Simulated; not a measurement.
A made-up structure of C₂H₃BN, doublet:

```xyz
7
angstrom
B 0.2701 -1.4085 -0.7933
C 0.0233 -0.1689 -0.0983
C 1.2122 -0.8480 -0.1209
N -0.9937 0.8802 0.2154
H -1.9373 0.7912 -0.1616
H -0.7144 1.6651 0.8039
H 2.2526 -1.0303 0.1182
```

It is relaxed with PBE-D4/def2-SVP and then PBE0-D4/def2-TZVP. Atoms count as bonded within 1.22 times the sum of their covalent radii (H–H: 0.88 Å). The end point is not checked to be a true minimum.

(1) Does its bonding change? (Judge from chemistry; the calculation decides.)

Results:

(1) The calculation gives: No: no bond forms or breaks.

Where it ends: The first stage lowers the energy by 1.75 eV in 7 steps. It ends as C₂H₃BN ([NH2][C]1[B][CH]1):
```xyz
7
angstrom
B 0.1513 -1.5460 -0.9201
C -0.1343 -0.2771 -0.2198
C 1.1225 -0.8185 -0.1328
N -0.8444 0.7664 0.1945
H -1.8071 0.8639 -0.0717
H -0.4446 1.4796 0.7790
H 2.0694 -0.5876 0.3342
```

Labels in which every atom is bracketed show which atoms are joined, not bond orders.

For scale, one of the runs: PBE0-D4/def2-TZVP relaxation, 142 basis functions, launched by `dft run in.yaml --threads 2 --pin off --events-out ev --progress --plain --max-ram 4352MiB`. The run took about 17 s on 2 CPU threads of an Arm Neoverse V2 (shared host).
